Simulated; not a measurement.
Question: The mean radii <r> (bohr) of the occupied orbitals of an atom or ion are listed with their occupations. All-electron calculation, scalar-relativistic Kohn-Sham, BLYP, spin-polarised, spherical densities, finite nucleus; Fermi nuclear charge, rms radius of each element as measured or else 0.836 A^(1/3) + 0.57 fm. Program: a radial shooting solver on a logarithmic mesh with Libxc functionals.

orbital  occ.      <r>
1s          2  0.01529
2s          2  0.06416
2p          6  0.05864
3s          2   0.1626
3p          6   0.1640
3d         10   0.1477

Name the element and its charge. Open shells, if any, are filled with parallel spins first.

Answer: Z = 85, astatine, charge +57: At57+ in [Ar] 3d10. The 1s radius gives Z: for a bare nucleus <r> = (2 gamma + 1)/(2Z) with gamma = sqrt(1 - (Z/c)^2), 0.01511 bohr for Z = 85, and screening makes it slightly larger (0.01529 here). The occupations add up to 28, and the charge is Z minus that.

Cost: the run behind this took 0.14 s of wall time on one thread (processor not recorded).
